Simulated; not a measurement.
Species: AgF, charge 0, singlet. AgF (SMILES [F][Ag]).
B3LYP-D3(BJ)/def2-TZVP minimum from the program:
```xyz
2

Ag     0.0000     0.0000    -0.3209
F      0.0000     0.0000     1.6759
```

Total energies in def2-TZVPP, 18 correlated electrons, 5 frozen orbitals. Open shells are spin-unrestricted; no spin-orbit coupling. Correlated methods leave the cores frozen (noble-gas shells, and filled d and f shells in the p block). Past Kr the def2 sets carry scalar-relativistic core potentials. The CCSD T1 diagnostic of AgF ([F][Ag], singlet) is 0.023 in this set.

| method | program | energy (Eh) | minus CCSDT(Q) (mEh) |
|---|---|---|---|
| HF | unnamed code | -245.59068 | 640.61 |
| MP2 | unnamed code | -246.24022 | -8.93 |
| CCSD | unnamed code | -246.21036 | 20.93 |
| CCSD(T) | unnamed code | -246.23116 | 0.13 |
| CCSDT(Q) | unnamed code | -246.23129 | 0.00 |

Rough core times of the program's runs on a shared machine: CCSD(T) under 20 s, CCSDT(Q) 5 min.
